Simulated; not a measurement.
A set of 12 reactions (substitution), with CCSD(T)/CBS values in kJ/mol:

```json
{"reaction": "`F/C=C/[SiH3]` + HI → `[SiH3]/C=C/I` + H–F", "ΔE": "-34.8"}
{"reaction": "`CSC` + `[OH][Sb]([F])[F]` → `C[O][Sb]([F])[F]` + CH₃SH", "ΔE": "50.4"}
{"reaction": "`C=C(S)[SiH2]Cl` + H–F → `C=C(F)[SiH2]Cl` + H₂S", "ΔE": "47.6"}
{"reaction": "`C[CH2][SbH][SiH3]` + `CNBCl` → `CCN(C)BCl` + `[SiH3][SbH2]`", "ΔE": "29.2"}
{"reaction": "`C#[C][GeH3]` + H₂Se → `C#C[SeH]` + GeH₄", "ΔE": "60.4"}
{"reaction": "`O=CC([SiH3])=S` + CH₃SH → `CSC=O` + `[SiH3]C=S`", "ΔE": "-15.1"}
{"reaction": "`FC(S)S` + H₂Te → `FC(S)[TeH]` + H₂S", "ΔE": "-13.5"}
{"reaction": "`NC(F)(S)C=O` + `[NH2][GeH3]` → `O=C[NH][GeH3]` + `NC(F)S`", "ΔE": "-60.6"}
{"reaction": "`[SiH3]C([SiH3])(Cl)Cl` + H₂Te → `[SiH3]C(Cl)(Cl)[TeH]` + SiH₄", "ΔE": "31.7"}
{"reaction": "`CCC(O)(F)F` + `[NH]=[W](=[NH])([OH])[Cl]` → `C[O][W](=[NH])(=[NH])[Cl]` + `CC(O)(F)F`", "ΔE": "46.9"}
{"reaction": "`C[O][W]([NH2])(=[S])=[S]` + `[CH3][In]([NH2])[OH]` → `C[O][In]([CH3])[NH2]` + `[NH2][W]([OH])(=[S])=[S]`", "ΔE": "18.5"}
{"reaction": "`CB[SiH](F)F` + `[CH3][Ga]([NH2])[OH]` → `C[O][Ga]([CH3])[NH2]` + `B[SiH](F)F`", "ΔE": "115.0"}
```

Program: an electronic-structure code. Geometries: PBE0-D4/def2-TZVP. ΔE: electronic, gas phase. CCSD(T)/CBS adds triple-zeta CCSD(T) − MP2 to the extrapolated MP2 energy (def2 sets, frozen cores). This one scheme is used for every species. Double bonds are as drawn, so ΔE can hold a change between cis and trans. Functionals use def2-TZVPP. B3LYP here is the variant with VWN-RPA as its local correlation; programs differ in this. def2 core potentials past Kr. For Ga, Ge, I, In, Sb, Se, Te, W outer-core shells are correlated without core-valence functions, which leaves a few kJ/mol of doubt a bond. Scalar relativity is left out up to krypton. One conformer a species, not always the lowest.

(1) Give the mean, mean absolute and largest difference (level minus CCSD(T)/CBS, kJ/mol) for: r2SCAN-D4, PBE0-D4, B3LYP-D4, B2PLYP, PBE, r2SCAN, MP2/def2-TZVPP, CCSD/def2-TZVPP, CCSD(T)/def2-TZVPP, HF/def2-QZVPP, MP2/def2-QZVPP, HF/CBS(def2), MP2/CBS(def2), CCSD/CBS(def2). (An estimate is asked.)

The largest T1 diagnostic in the set is 0.022, for `[NH2][W]([OH])(=[S])=[S]` (customary mark 0.02).

CCSD(T)/CBS is a level of theory with its own doubt, and the functionals carry their triple-zeta basis error, so these figures describe this set and don't rank the functionals.

Results:

(1) The program gave:
```
             level  mean  mean absolute  largest
         r2SCAN-D4  -1.0            7.6     20.9
           PBE0-D4  -0.3            6.3     15.7
          B3LYP-D4  -2.8            7.2     17.6
            B2PLYP  -1.5            6.0     15.5
               PBE  -2.3            8.5     20.6
            r2SCAN  -1.1            8.0     22.1
    MP2/def2-TZVPP   0.7            3.1     10.9
   CCSD/def2-TZVPP   0.5            5.3     13.1
CCSD(T)/def2-TZVPP   0.0            3.9      8.4
     HF/def2-QZVPP  -0.7           14.3     36.7
    MP2/def2-QZVPP   0.6            4.8     14.2
      HF/CBS(def2)  -0.7           14.3     36.6
     MP2/CBS(def2)   0.7            6.2     16.8
    CCSD/CBS(def2)   0.5            1.9     -4.7
```

Wall-clock times of runs on species here (2 to 15 atoms): PBE0-D4/def2-TZVPP single point (44 runs), 0.15 to 20 s each on 2 to 8 threads, plus one NVIDIA H100 GPU for 4 of the runs; B3LYP-D4/def2-TZVPP single point (44 runs), 0.25 to 29 s each on 2 to 8 threads, plus one NVIDIA H100 GPU for 4 of the runs; CCSD(T)/def2-QZVPP single point (9 runs), 0.75 to 33 s each on 2 to 4 threads, plus one NVIDIA H100 GPU for one of the runs; MP2/def2-QZVPP single point (35 runs), 6 to 47 s each on 2 to 8 threads, plus one NVIDIA H100 GPU for 4 of the runs; CCSD(T)/def2-TZVPP single point (44 runs), 0.25 s to 10 min each on 2 to 8 threads, plus one NVIDIA H100 GPU for 4 of the runs; PBE0-D4/def2-TZVP vibrational analysis (34 runs), 1.2 s to 4.6 min each on 2 to 8 threads, plus one NVIDIA H100 GPU for 2 of the runs. They ran on various AMD EPYC, Arm Neoverse and Intel Xeon processors (where recorded). Some hosts and some GPUs were shared with other jobs. The program was a development build.
